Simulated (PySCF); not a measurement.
Isomers of C7H8O, one GFN2-xTB conformer each. Single-point energies are computed at wB97X-D/def2-SVPD (PySCF, gas phase, no added dispersion term), electronic only.

Task: Rank them by wB97X-D/def2-SVPD energy, lowest first (kJ/mol).
A. `[CH3:1][C:2]#[C:3]/[CH:4]=[C:5](/[CH3:6])[CH:7]=[O:8]` with C4–C5–C7–O8 180°
B. `[O:1]=[CH:2][C@:3]12[CH2:4][C@@H:5]3[C@H:6]([CH2:7]1)[C@H:8]23` with O1–C2–C3–C4 -116°
C. `[CH2:1]=[CH:2][C:3]#[C:4][C:5](=[CH2:6])[O:7][CH3:8]` with C4–C5–O7–C8 180°

Result: A (0.0), B (36.1), C (113.8).

As drawn, the lowest has a C=O bond, which the highest lacks. GFN2-xTB itself gives, in the same order: 26.6, 0.0, 94.1. GFN2-xTB puts O=C[C@]12C[C@@H]3[C@H](C1)[C@@H]32 lowest instead; measured from each level's own lowest isomer, the values differ by up to 36.1 kJ/mol (O=C[C@]12C[C@@H]3[C@H](C1)[C@@H]32: 0.0 against 36.1).

Task: Which frontier levels, dipoles and rotational constants go with these structures?

Result: 
| SMILES | HOMO (eV, wB97X-D/def2-SVPD) | LUMO (eV) | dipole (D) | A, B, C (MHz) |
| --- | --- | --- | --- | --- |
| CC#C/C=C(/C)C=O | -8.75 | -0.41 | 3.79 | 4338, 979.0, 806.7 |
| O=C[C@]12C[C@@H]3[C@H](C1)[C@@H]32 | -9.26 | 1.07 | 3.09 | 4430, 1801, 1713 |
| C=CC#CC(=C)OC | -8.14 | 0.37 | 0.82 | 7138, 819.3, 738.4 |

Time and hardware: 3 timed runs behind this (TDDFT wB97X-D/def2-SVPD; inputs of 16 atoms) took 55 s to 3.4 min of wall time each, on one thread of Arm Neoverse N1 or Intel Xeon at 2.5 GHz (where recorded). Some hosts were shared with other jobs.
